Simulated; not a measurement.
Species: Fl0.75+. Configuration: [Rn] 5f14 6d(3/2: 4, 5/2: 5.25) 7s2 7p2 (fractional occupations, a model configuration). Calculated with a radial shooting solver on a logarithmic mesh with Libxc functionals: Dirac Kohn-Sham, PBEsol, spin-unpolarised, spherical densities, point nucleus; open shells fill j = l - 1/2 first.

Spin-orbit splittings of the eigenvalues, e(l+1/2) - e(l-1/2), with zeta = 2 splitting/(2l+1) and mean radii in bohr:

2p: occ. 6; splitting (eV) 12100; zeta (eV) 8067; <r> j=l-1/2 0.02983; <r> j=l+1/2 0.04370
3p: occ. 6; splitting (eV) 2938; zeta (eV) 1959; <r> j=l-1/2 0.09508; <r> j=l+1/2 0.1198
3d: occ. 10; splitting (eV) 485.3; zeta (eV) 194.1; <r> j=l-1/2 0.1020; <r> j=l+1/2 0.1086
4p: occ. 6; splitting (eV) 842.2; zeta (eV) 561.5; <r> j=l-1/2 0.2167; <r> j=l+1/2 0.2617
4d: occ. 10; splitting (eV) 131.9; zeta (eV) 52.75; <r> j=l-1/2 0.2528; <r> j=l+1/2 0.2645
4f: occ. 14; splitting (eV) 39.03; zeta (eV) 11.15; <r> j=l-1/2 0.2435; <r> j=l+1/2 0.2489
5p: occ. 6; splitting (eV) 244.6; zeta (eV) 163.0; <r> j=l-1/2 0.4430; <r> j=l+1/2 0.5304
5d: occ. 10; splitting (eV) 33.80; zeta (eV) 13.52; <r> j=l-1/2 0.5586; <r> j=l+1/2 0.5840
5f: occ. 14; splitting (eV) 7.367; zeta (eV) 2.105; <r> j=l-1/2 0.6669; <r> j=l+1/2 0.6827
6p: occ. 6; splitting (eV) 53.34; zeta (eV) 35.56; <r> j=l-1/2 0.9376; <r> j=l+1/2 1.164
6d: occ. 9.25; splitting (eV) 4.422; zeta (eV) 1.769; <r> j=l-1/2 1.474; <r> j=l+1/2 1.582
7p: occ. 2; splitting (eV) 4.978; zeta (eV) 3.319; <r> j=l-1/2 2.567; <r> j=l+1/2 3.504

Run time: the run behind this needed 0.32 s (wall time) on one thread (processor not recorded).
